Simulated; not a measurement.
Reactions of `N=C[SiH]1C=N1`.

Isolated molecules relaxed with PBE0-D4/def2-TZVP; ΔE leaves out vibrations. CBS: MP2 limit from def2 TZ/QZ plus the TZ coupled-cluster correction, frozen cores. This one scheme is used for every species, atoms too. Functionals use def2-TZVPP. B3LYP here is the variant with VWN-RPA as its local correlation; programs differ in this. Open shells (•) are unrestricted, without spin–orbit coupling. Spin–orbit coupling would lower the free atoms: a little for C, Si. Bonds to Br are less sure, by a few kJ/mol each and by 10 to 20 or more in all where they break to atoms, as the def2 sets lack core-valence functions. Scalar relativity is left out up to krypton. One conformer a species, not always the lowest. Close contacts that the SMILES don't draw, and that count in the energies: Br···B 2.28 Å in `BC(C)Br`.

```
                                                   reaction  B3LYP-D4 (kJ/mol)  ωB97M-V (kJ/mol)  HF/CBS(def2) (kJ/mol)
`N=C[SiH]1C=N1` + `C=C/C=C\O` → `O[SiH]1C=N1` + `C=CC=CC=N`               -168              -169                   -193
           `N=C[SiH]1C=N1` + CH₃OH → `CO[SiH]1C=N1` + `C=N`                -96              -100                   -120
          `N=C[SiH]1C=N1` + `BBN` → `N[SiH]1C=N1` + `BBC=N`                 64                63                     47
                         `N=C[SiH]1C=N1` → `N=C1N=C[SiH2]1`                -23               -21                    -27
  `N=C[SiH]1C=N1` + `BC(C)Br` → `Br[SiH]1C=N1` + `BC(C)C=N`                -95              -102                   -130
             `N=C[SiH]1C=N1` + HBr → `Br[SiH]1C=N1` + `C=N`                -90               -95                   -106
              `N=C[SiH]1C=N1` + CH₄ → `C[SiH]1C=N1` + `C=N`                  4                -3                     -7
                 `N=C[SiH]1C=N1` → 2 C• + 4 H• + 2 N• + Si•               3471              3475                   2256
              `N=C[SiH]1C=N1` + NH₃ → `N[SiH]1C=N1` + `C=N`                -59               -65                    -84
              `N=C[SiH]1C=N1` + H₂O → `O[SiH]1C=N1` + `C=N`                -99              -105                   -129
```

(1) Give the CCSD(T)/CBS values in the same order. (Best estimate.)

Largest T1 diagnostic: 0.016, for `N=C[SiH]1C=N1`.

Results:

(1) The calculation gave: -176, -98, 62, -22, -99, -96, -2, 3443, -63, -100 kJ/mol.

Wall-clock times of runs on species here (2 to 13 atoms): PBE0-D4/def2-TZVPP single point (19 runs), 0.2 to 4.2 s each on 2 to 4 threads; B97M-V/def2-TZVPP single point (14 runs), 0.55 to 15 s each on 2 threads; PBE0-D4/def2-TZVP relaxation (19 runs), 0.8 to 67 s each on 2 to 4 threads, plus one NVIDIA H100 GPU for one of the runs; PBE0-D4/def2-TZVP vibrational analysis (14 runs), 0.8 s to 2.9 min each on 2 threads. They ran on various AMD EPYC, Arm Neoverse and Intel Xeon processors (where recorded). Some hosts and some GPUs were shared, so the times are rough. The program was a development build.
